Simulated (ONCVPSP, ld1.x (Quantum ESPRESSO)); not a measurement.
**Pseudopotentials across the periodic table**

Generated with ld1.x 7.5 (TM, RRKJ, ultrasoft, PAW), atompaw 4.2 or ONCVPSP 4.0.1. The cutoff is in Ry: for ld1.x and atompaw files where the sum of valence levels is converged to 10 mRy in a Bessel basis, for ONCV files where the hardest occupied wave has 1 mHa per electron of residual kinetic energy. The error is the largest all-electron minus pseudo excitation energy over each file’s own four to seven test configurations (ionisations up to +4, promotions, holes and added fractions of an electron), all of which were solved. The labels leave out finer settings (local radius, basis sizes, second energies), which also bear on the numbers. Spin-polarised tests are not counted. The rows are a selection from randomly drawn settings: files with unsolved tests, undetermined cutoffs or missed reference levels are left out.

A true bound ghost makes a file unfit for plane-wave use even where its test errors are small: the radial tests pick states by their node count and pass the ghost by.

| element | potential | cutoff (Ry) | largest error (meV) | bound ghosts |
| --- | --- | --- | --- | --- |
| Se | ONCV, PBE, scalar-relativistic, rc 1.45/1.80/1.20 (spd), local smoothed, core correction yes, reference 3d10 4s2 4p3, qcut 5.2/4.1/11.3, projectors 2/1/2 | 222 | -4.8 | none |
| Hf | ONCV, LDA (Perdew-Zunger), fully relativistic, rc 2.00/2.25/2.30/0.60 (spdf), local smoothed, core correction no, reference 4f14 5s2 5p6 5d2 6s1.5 6p0.5, qcut 7.6/7.3/7.5/21.5, projectors 3/2/2/1 | 1052 | -2.1 | s, p3/2, d5/2, p1/2, d3/2 |
| Hf | TM semilocal, PBE, scalar-relativistic, rc 2.20/3.45/2.45 (spd), local d, core correction no, reference 5d2 6s0 6p0 | 21 | +473 | none |
| Re | ONCV, PBEsol, fully relativistic, rc 2.50/2.05/1.80 (spd), local smoothed, core correction yes, reference 5p6 5d5 6s1, qcut 2.2/5.5/6.1, projectors 3/3/3 | 30 | +19 | none |
| Ac | ONCV, LDA (Perdew-Zunger), scalar-relativistic, rc 2.65/2.30/1.35/2.75 (spdf), local smoothed, core correction yes, reference 5d10 6s2 6p6 6d1.5 7s1.5, qcut 5.8/4.1/13.6/4.6, projectors 2/2/3/3 | 79 | -2.9 | s, p |

Problem. Fill in the row for O: ONCV, LDA (Perdew-Zunger), scalar-relativistic, rc 0.90/2.15/2.00 (spd), local smoothed, core correction yes, reference 2s1 2p5, qcut 8.7/5.6/4.7, projectors 2/2/1.

Solution. cutoff 73 Ry, largest error +5660 meV, bound ghosts: none.

Problem. Fill in the row for Os: ONCV, LDA (Perdew-Zunger), scalar-relativistic, rc 1.40/2.00/1.40 (spd), local d, core correction yes, reference 5s2 5p6 5d6 6s1.75, qcut 7.2/6.2/6.2, projectors 2/1/0.

Solution. cutoff 47 Ry, largest error -230 meV, bound ghosts: none.

Problem. Fill in the row for V: ONCV, revPBE, scalar-relativistic, rc 1.35/1.55/2.35 (spd), local smoothed, core correction yes, reference 3s2 3p6 3d3 4s2, qcut 7.6/7.3/7.1, projectors 2/3/2.

Solution. cutoff 46 Ry, largest error +170 meV, bound ghosts: none.

Time and hardware: 8 timed runs behind this took 2.8 to 11 s of wall time each (median 5.5 s), on one thread (processor not recorded).
